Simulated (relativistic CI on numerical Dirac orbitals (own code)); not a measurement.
Sensitivity of the levels of Th²⁴⁺ to α and to the nuclear radius

These numbers are calculated, not measured: Dirac-Coulomb-Breit CI, KLI orbitals optimised for each configuration, derivatives by finite differences, unscaled Slater integrals, QED left out (own radial code, finite nucleus).

Configurations in the expansion (outside the closed core [Kr] 4d10 4f14): 5s²5p⁴, 5s5p⁵, 5s²5p³5d, 5p⁶, 5s5p⁴5d, 5s²5p³5f. Double excitations out of closed p, d and f shells are left out; levels of such configurations are missing from the list, as are those of other unlisted configurations, and high levels can miss mixing partners.

With x = (α/α₀)² − 1 an excitation energy changes as ω = ω₀ + qx; K = 2q/ω₀ is the relative enhancement. Terms are leading LS components, so labels can repeat. The field-shift factor is F = δν/δ⟨r²⟩ for the transition from the lowest level.

Lowest level 5s²5p⁴ ³P2.

| Level | ω₀ (cm⁻¹) | q (cm⁻¹) | F (GHz/fm²) |
| --- | --- | --- | --- |
| 5s²5p⁴ ¹S0 | 48576 | 2845 | -1.42 |
| 5s²5p⁴ ³P1 | 449224 | 635500 | -270 |
| 5s²5p⁴ ¹D2 | 471620 | 633400 | -269 |
| 5s²5p³5d ³D°2 | 775669 | 36450 | 21.1 |
| 5s²5p³5d ³D°1 | 788858 | 57620 | -47.6 |
| 5s²5p³5d ³P°0 | 789740 | 33970 | 39.7 |
| 5s²5p³5d ³F°3 | 793738 | 36870 | 41.1 |
| 5s²5p³5d ³F°4 | 863919 | 113900 | 47.8 |
| 5s²5p³5d ³P°2 | 865971 | 233200 | -423 |
| 5s²5p³5d ³D°3 | 938233 | 130200 | 37.5 |
| 5s²5p⁴ ³P0 | 940807 | 1.268e+06 | -553 |
| 5s²5p³5d ³D°1 | 947408 | 174500 | -146 |
| 5s5p⁵ ³P°2 | 994236 | 631300 | -1900 |
| 5s5p⁵ ¹P°1 | 1049701 | 677700 | -1970 |
| 5s²5p³5d ³D°1 | 1206025 | 673200 | -285 |
| 5s²5p³5d ³F°2 | 1206466 | 666100 | -228 |
| 5s²5p³5d ⁵D°0 | 1206770 | 683100 | -296 |
| 5s²5p³5d ³F°3 | 1224228 | 668900 | -227 |
| 5s²5p³5d ³G°4 | 1247072 | 665600 | -227 |
| 5s²5p³5d ³F°2 | 1273519 | 668200 | -234 |
| 5s²5p³5d ³D°3 | 1285586 | 745600 | -221 |
| 5s²5p³5d ⁵D°4 | 1288381 | 745300 | -220 |
| 5s²5p³5d ³D°1 | 1309469 | 795700 | -463 |

At this charge energies of transitions that change n are usually good to better than 1 %, and those within a shell (Δn = 0) to a few per cent.

(1) Which transition from the lowest level has the largest |K|?

## Answers

(1) 5s²5p⁴ ³P1 at 449224 cm⁻¹, K = 2.83.
